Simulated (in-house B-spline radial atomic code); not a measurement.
Settings and results of a run for Ac4+. Method: scalar-relativistic (X2C) TPSSh, spin-polarised, spherical fractional occupations, Fermi nucleus of rms radius 5.66974 fm. Calculated with an all-electron radial atomic-structure program (B-spline basis).

Command:
```bash
python run_scf.py task.json out
```
Settings (nuclear radius in fm, mass in u):
```
Z                89
configuration    [Xe] 4f14 5d10 6s2 6p5
hamiltonian      x2c
method           tpssh
spin_polarised   True
nucleus          fermi
rms_radius       5.66974
atomic_mass      227.02775
speed_of_light   137.035999084
```

Output (hartree, bohr):
```
 radial grid: 73 intervals, B-splines of order 8, outer radius 40.8511 bohr

 iter        energy (Eh)    residual
    1      -25707.805666    1.55e-01
    2      -25707.812831    2.41e-03
    3      -25707.812881    7.89e-04
    4      -25707.812882    3.57e-04
    5      -25707.812882    2.85e-05
    6      -25707.812882    4.43e-06
    7      -25707.812882    1.73e-06
    8      -25707.812882    5.28e-07

 total energy                    -25707.81288
 kinetic                           30967.7147
 electron-nucleus                 -65801.0841
 Hartree                            9580.2695
 exact exchange                      -44.8665
 exchange-correlation               -409.8465

 orbital      occ     eigenvalue          <r>       <r^2>       <1/r>       r_max
 1s up      1.000     -3921.8645    0.0134079 0.000258296     132.403    0.007556
 1s down    1.000     -3921.8627    0.0134079 0.000258295     132.403    0.007556
 2s up      1.000      -725.4579    0.0592048  0.00422492     31.5317     0.05056
 2s down    1.000      -725.4572    0.0592048  0.00422492     31.5317     0.05056
 2p up      3.000      -613.8856    0.0548224  0.00369929     23.6989     0.04219
 2p down    3.000      -613.8843    0.0548225   0.0036993     23.6989     0.04219
 3s up      1.000      -182.2983     0.154544   0.0274891     11.1807      0.1436
 3s down    1.000      -182.2973     0.154544   0.0274891     11.1807      0.1436
 3p up      3.000      -150.8087     0.157585   0.0289312      9.1365      0.1449
 3p down    3.000      -150.8075     0.157586   0.0289312     9.13647      0.1449
 3d up      5.000      -120.0994      0.14417   0.0243125     8.30926      0.1187
 3d down    5.000      -120.0984      0.14417   0.0243124     8.30926      0.1187
 4s up      1.000       -46.4972     0.337638    0.128799      4.6836       0.321
 4s down    1.000       -46.4956     0.337639    0.128799      4.6835       0.321
 4p up      3.000       -36.1046     0.360887    0.148068     3.95817        0.34
 4p down    3.000       -36.1029     0.360885    0.148065     3.95813        0.34
 4d up      5.000       -24.5799     0.377305    0.164013     3.51768      0.3449
 4d down    5.000       -24.5781     0.377291       0.164     3.51778      0.3449
 5s up      1.000       -11.0420     0.716341    0.573519     2.00934      0.6763
 5s down    1.000       -11.0370     0.716476    0.573716     2.00882      0.6764
 5p up      3.000        -7.8805     0.802562    0.722925      1.6959      0.7469
 5p down    3.000        -7.8762      0.80255    0.722782     1.69559      0.7471
 4f up      7.000       -12.4542     0.378982     0.16899     3.15168      0.3024
 4f down    7.000       -12.4523     0.378956    0.168965     3.15184      0.3024
 5d up      5.000        -4.2801     0.959458     1.04655     1.37539      0.8558
 5d down    5.000        -4.2736     0.957747     1.04228     1.37738      0.8556
 6s up      1.000        -2.7747       1.5791     2.77345    0.843273       1.462
 6s down    1.000        -2.7366      1.57528     2.76208     0.84713       1.458
 6p up      3.000        -1.9772      1.86447     3.87172     0.69152       1.709
 6p down    2.000        -1.9278       1.8699     3.89813    0.690096        1.71
```

Cost of the run: 0.68 s on 1 thread of Arm Neoverse V2, with other jobs on the host.

Caution: exact exchange at fractional occupations of open shells leaves self-interaction of up to several eV.

One-electron X2C: radii and densities carry no picture-change correction, so inner-shell <1/r> comes out high (for 1s by about 2 % at Z = 33, 5 % at 54, 10 % at 75, 30 % at 118) and <r> low.
